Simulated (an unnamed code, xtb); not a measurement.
# CH5B3+: which of two structures lies lower

We compare I, a doublet given by its coordinates, with II, the doublet with the links of `[BH+]B[B]C`. Both are isolated ions in the gas phase, relaxed with B3LYP/6-31G*; the shapes shown needn't be the lowest conformers.

I (Å):

```xyz
9

C    -0.8342   -0.4256   -1.4296
B    -1.5396    0.8888   -0.8513
B    -0.7966   -0.2985    0.0500
B    -1.3671    0.9460    0.8963
H    -2.2072    1.7673   -1.2779
H     0.1054   -0.3610   -1.9948
H    -1.5401   -1.0902   -1.9486
H    -0.4382   -0.1794    1.2487
H    -1.5961    1.5711    1.8629
```

Close contacts (Å): C1–B2 1.60, C1–B3 1.49, B2–B3 1.67, B2–B4 1.76, B3–B4 1.61, C1–H6 1.10, C1–H7 1.10, B2–H5 1.18, B3–H8 1.26, B4–H8 1.50, B4–H9 1.17.

II (Å):

```xyz
9

C     0.1759   -2.7553    2.0611
B    -1.6524    1.0751    2.4079
B    -1.5384   -0.2306    1.5245
B    -0.6367   -1.5292    1.8251
H    -2.1992   -0.2474    0.5199
H    -1.7599    2.0600    3.0427
H     1.2216   -2.6197    1.7416
H     0.1752   -3.0373    3.1262
H    -0.2455   -3.5996    1.4903
```

Problem. Which of the two would you expect CCSD(T)/def2-SVP + ΔMP2/def2-TZVPP electronic energies to favour?

Solution. Too close to call at this level: CCSD(T)/def2-SVP + ΔMP2/def2-TZVPP gives E(II) − E(I) = −0.35 kcal/mol.

Level by level:

```tsv
level	geometry	E(II) − E(I) (kcal/mol)	departure from the last row (kcal/mol)	job, with rough time for the two
GFN2-xTB	GFN2-xTB	+3.83	+4.18	optimisation
HF/STO-3G	GFN2-xTB	−43.98	−43.63	single point, 0.6 s
r2SCAN-D4/def2-SVP	GFN2-xTB	−5.62	−5.27	single point, 12 s
B3LYP/6-31G*	B3LYP/6-31G*	−5.16	−4.82	optimisation, 3.8 min
HF/def2-SVP	B3LYP/6-31G*	−16.63	−16.28	part of the CCSD(T) run
MP2/def2-SVP	B3LYP/6-31G*	+3.08	+3.42	part of the CCSD(T) run
CCSD(T)/def2-SVP	B3LYP/6-31G*	+0.21	+0.56	single point
CCSD(T)/def2-SVP + ΔMP2/def2-TZVPP	B3LYP/6-31G*	−0.35		single point, 61 s
```

The largest departure from CCSD(T)/def2-SVP + ΔMP2/def2-TZVPP is that of HF/STO-3G, 43.63 kcal/mol. The last row adds to CCSD(T) the change of the MP2 difference between the two basis sets, here −0.56 kcal/mol.

With harmonic frequencies from B3LYP/6-31G* (ideal gas, rigid rotor, one conformer each, 400 K, 1 atm): on the last row, ΔE + ΔZPE = +0.63 kcal/mol. A mode under 50 cm⁻¹ makes harmonic enthalpies and free energies unreliable, so none is given.

Open shells are spin-unrestricted. The correlated steps freeze 4 core orbitals. Codes used: unnamed code, xtb 6.7.1; the last row on 1 thread of Arm Neoverse N1 on a shared host.
